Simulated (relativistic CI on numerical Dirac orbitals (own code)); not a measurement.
**Calculated levels, Ds³³⁺**

Computed by Dirac-Coulomb-Breit CI, KLI orbitals optimised for each configuration, QED by a radiative potential, unscaled Slater integrals (own radial code, finite nucleus).

Configuration list (outside the closed core [Kr] 4d10 4f14): 5s2.5p6.5d9, 5s2.5p6.5d8.5f, 5s2.5p5.5d10, 5s2.5p6.5d8.6s, 5s2.5p6.5d8.5g, 5s2.5p5.5d9.5f, 5s.5p6.5d10, 5s2.5p6.5d7.5f.6s, 5s2.5p6.5d8.6p, 5s2.5p5.5d9.5g, 5s.5p6.5d9.5f, 5s2.5p6.5d7.6s.6p, 5s2.5p6.5d8.6d, 5s2.5p5.5d9.6s, 5s2.5p6.5d7.6s2, 5s2.5p6.5d6.5f.6s2, 5s2.5p6.5d6.5g.6s2, 5s2.5p5.5d7.5f.6s2. Double excitations out of closed p, d and f shells are left out; levels of such configurations are missing from the list, as are those of other unlisted configurations, and high levels can miss mixing partners.

The lowest level is 5s2.5p6.5d9 2D_5/2, with 100 % of that term; Hund's rules for 5s2.5p6.5d9 give 2D with J = 5/2, in agreement.

```
No.  Configuration  Term     J  E (cm⁻¹)    %     Next component (%)        jj configuration (%)
  1    5s2.5p6.5d9    2D   5/2         0  100                                      5d5/2^5 (100)
  2    5s2.5p6.5d9    2D   3/2    268850  100                              5d3/2^3 5d5/2^6 (100)
  3   5s2.5p5.5d10   2P°   3/2   1526947   32  24 5s2.5p6.5d8.5f 4P°          5d5/2^4 5f5/2 (65)
  4     5d8(3F).5f   4F°   5/2   1532756   27                 27 2F°          5d5/2^4 5f5/2 (99)
  5     5d8(3F).5f   4F°   7/2   1544337   43                 16 4D°          5d5/2^4 5f5/2 (92)
  6     5d8(3F).5f   2I°  13/2   1560635   43                 33 4I°          5d5/2^4 5f5/2 (99)
  7     5d8(3F).5f   4G°   9/2   1565127   35                 21 4F°          5d5/2^4 5f5/2 (94)
  8     5d8(1D).5f   2F°   5/2   1565963   37                 19 4D°          5d5/2^4 5f5/2 (92)
  9   5s2.5p5.5d10   2P°   3/2   1568418   39  16 5s2.5p6.5d8.5f 2P°                5p3/2^3 (39)
 10     5d8(3F).5f   4H°  11/2   1574222   39                 26 2H°          5d5/2^4 5f5/2 (95)
 11     5d8(1D).5f   2G°   7/2   1587216   32                 24 4F°          5d5/2^4 5f5/2 (92)
 12     5d8(1D).5f   2D°   3/2   1590389   50                 21 4D°          5d5/2^4 5f5/2 (94)
 13     5d8(1D).5f   2H°   9/2   1603177   37                 23 2G°          5d5/2^4 5f5/2 (96)
 14     5d8(3P).5f   4D°   1/2   1608168   46                 46 2P°          5d5/2^4 5f5/2 (93)
 15     5d8(3F).5f   4I°  15/2   1610977   84                 16 2K°         5d5/2^4 5f7/2 (100)
 16     5d8(3F).5f   2P°   1/2   1616274   50                 25 2S°          5d5/2^4 5f7/2 (93)
 17     5d8(3F).5f   2G°   9/2   1618163   54                 28 4F°          5d5/2^4 5f7/2 (93)
 18     5d8(3F).5f   4H°  13/2   1624923   69                 28 2I°          5d5/2^4 5f7/2 (99)
 19     5d8(3F).5f   2F°   7/2   1639082   48                 22 2G°          5d5/2^4 5f7/2 (93)
 20     5d8(1D).5f   2H°  11/2   1642597   47                 43 4G°          5d5/2^4 5f7/2 (95)
 21     5d8(1S).5f   2F°   5/2   1646759   46                 19 4G°          5d5/2^4 5f5/2 (79)
 22     5d8(1D).5f   2G°   9/2   1666349   45                 36 4F°          5d5/2^4 5f7/2 (97)
 23     5d8(3F).5f   4G°  11/2   1680552   49                 41 2H°          5d5/2^4 5f7/2 (99)
 24     5d8(1D).5f   2D°   5/2   1685341   41                 30 2F°          5d5/2^4 5f7/2 (78)
 25     5d8(1D).5f   2P°   3/2   1691725   41                 28 2D°          5d5/2^4 5f7/2 (90)
 26     5d8(1G).5f   2D°   3/2   1701330   28                 27 4S°          5d5/2^4 5f7/2 (59)
 27     5d8(3F).5f   4G°   7/2   1719282   29                 23 4F°          5d5/2^4 5f7/2 (61)
 28     5d8(1G).5f   2F°   5/2   1723064   24                 24 4F°          5d5/2^4 5f7/2 (63)
 29     5d8(1S).5f   2F°   7/2   1725618   45                 25 4D°          5d5/2^4 5f7/2 (95)
 30     5d8(3P).5f   4F°   3/2   1788014   77                 14 2D°  5d3/2^3 5d5/2^5 5f5/2 (97)
 31     5d8(3F).5f   4D°   1/2   1805638   45                 30 4P°  5d3/2^3 5d5/2^5 5f5/2 (96)
 32     5d8(3P).5f   4F°   5/2   1809024   37                 30 4G°  5d3/2^3 5d5/2^5 5f5/2 (93)
 33     5d8(3F).5f   4I°  11/2   1820173   62                 24 2I°  5d3/2^3 5d5/2^5 5f5/2 (98)
 34     5d8(3F).5f   4D°   3/2   1821429   36                 30 2P°  5d3/2^3 5d5/2^5 5f5/2 (94)
 35     5d8(3F).5f   4H°   9/2   1823540   46                 32 2G°  5d3/2^3 5d5/2^5 5f5/2 (97)
 36     5d8(3F).6s    4F   9/2   1824347   86                  14 2G             5d5/2^4 6s (99)
 37     5d8(3F).5f   4H°   7/2   1827195   34                 24 4G°  5d3/2^3 5d5/2^5 5f5/2 (96)
 38     5d8(1G).5f   2K°  13/2   1836915   78                 12 2I°  5d3/2^3 5d5/2^5 5f5/2 (98)
 39     5d8(3F).6s    2F   7/2   1843017   59                  25 4F             5d5/2^4 6s (99)
 40     5d8(3P).5f   2G°   9/2   1845716   33                 23 2H°  5d3/2^3 5d5/2^5 5f5/2 (96)
 41     5d8(1G).5f   2D°   5/2   1848722   39                 26 4F°  5d3/2^3 5d5/2^5 5f5/2 (94)
 42     5d8(1D).6s    2D   5/2   1851373   47                  45 4P            5d5/2^4 6s (100)
 43     5d8(3P).5f   4D°   1/2   1854235   59                 26 4P°  5d3/2^3 5d5/2^5 5f5/2 (81)
 44     5d8(1G).5f   2F°   7/2   1860208   47                 25 2G°  5d3/2^3 5d5/2^5 5f5/2 (89)
 45     5d8(1D).6s    2D   3/2   1860600   50                  32 2P            5d5/2^4 6s (100)
```

Energies count from the lowest computed level; ° marks odd parity. Percentages are summed over parent terms; the parents shown are those of the largest component, closed shells are left out there. Filled j subshells are mostly left out of the jj labels.

The mean weight of the leading LS term, summed over parents, in these 45 levels is 49 %, and that of the leading jj configuration (from the same eigenvectors) 90 %, so jj coupling describes them better and the LS labels are nominal.

At this charge energies of transitions that change n are usually good to better than 1 %, and those within a shell (Δn = 0) to a few per cent.

LS names give the leading component of a level, which can be under half, so a name can repeat, a term be missing and a line seem to break the LS rules.

The calculation behind this took 4.6 s of wall time on one thread of Arm Neoverse N1. The host was shared with other jobs, which can slow a run.
